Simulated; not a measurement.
Reactions of CH$_{6}$BClGeSi (`ClB1C[SiH]1[GeH3]`).

Gas-phase electronic energies from the program, PBE0-D4/def2-TZVP geometries. CCSD(T)/CBS adds triple-zeta CCSD(T) − MP2 to the extrapolated MP2 energy (def2 sets, frozen cores). This one scheme is used for every species, atoms too. DFT in def2-TZVPP. Open shells (•) are unrestricted, without spin–orbit coupling. Spin–orbit coupling would lower the free atoms: a little for B, C, Cl, Si; clearly for Ge. For Ge outer-core shells are correlated without core-valence functions, so the limit isn't a true one: a few kJ/mol of doubt a bond, and 10 to 20 or more in all where bonds break to atoms. Scalar relativity is left out up to krypton. Each species was taken in one conformer, which may not be the lowest.

```
                                                                  reaction  CCSD(T)/CBS(def2) (kcal/mol)
               `ClB1C[SiH]1[GeH3]` + `BN` → `B[NH][GeH3]` + `ClB1C[SiH2]1`                           6.9
                           `ClB1C[SiH]1[GeH3]` → `ClB1C[SiH2]1` + `[GeH2]`                          47.3
 `ClB1C[SiH]1[GeH3]` + `F[SiH]1CO1` → `F[Si]1([GeH3])CO1` + `ClB1C[SiH2]1`                             ?
`ClB1C[SiH]1[GeH3]` + `OC#C[SiH3]` → `[SiH3]C#C[O][GeH3]` + `ClB1C[SiH2]1`                          -3.2
                          `ClB1C[SiH]1[GeH3]` + H₂ → `ClB1C[SiH2]1` + GeH₄                           2.1
                    `ClB1C[SiH]1[GeH3]` → B• + C• + Cl• + Ge• + 6 H• + Si•                         840.5
                         `ClB1C[SiH]1[GeH3]` + H₂O → `O[SiH]1CB1Cl` + GeH₄                         -13.8
                      `ClB1C[SiH]1[GeH3]` + H₂O → `OB1C[SiH]1[GeH3]` + HCl                             ?
        `ClB1C[SiH]1[GeH3]` + `N=CBO` → `OB/C=[N]/[GeH3]` + `ClB1C[SiH2]1`                             ?
`ClB1C[SiH]1[GeH3]` + `C=C[SiH2]S` → `C=C[SiH2][S][GeH3]` + `ClB1C[SiH2]1`                          -5.8
```

Question: Fill in the missing values. (An estimate is asked.)

Answer: The calculation gave: `ClB1C[SiH]1[GeH3]` + `F[SiH]1CO1` → `F[Si]1([GeH3])CO1` + `ClB1C[SiH2]1`: +2.5 kcal/mol; `ClB1C[SiH]1[GeH3]` + H₂O → `OB1C[SiH]1[GeH3]` + HCl: -8.9 kcal/mol; `ClB1C[SiH]1[GeH3]` + `N=CBO` → `OB/C=[N]/[GeH3]` + `ClB1C[SiH2]1`: +10.3 kcal/mol.

Largest T1 diagnostic: 0.014, for `N=CBO`.

Wall-clock times of runs on species here (2 to 13 atoms): PBE0-D4/def2-TZVPP single point (19 runs), 0.05 to 7.5 s each on 2 to 4 threads, plus one NVIDIA H100 GPU for one of the runs; PBE0-D4/def2-TZVP relaxation (19 runs), 0.15 to 68 s each on 2 to 4 threads, plus one NVIDIA H100 GPU for one of the runs; CCSD(T)/def2-TZVPP single point (19 runs), 0.1 s to 9.8 min each on 2 to 4 threads, plus one NVIDIA H100 GPU for one of the runs; PBE0-D4/def2-TZVP vibrational analysis (14 runs), 0.15 s to 3.6 min each on 2 to 4 threads, plus one NVIDIA H100 GPU for one of the runs. They ran on various Arm Neoverse and Intel Xeon processors (where recorded). Some hosts and some GPUs were shared, and the program was a development build.
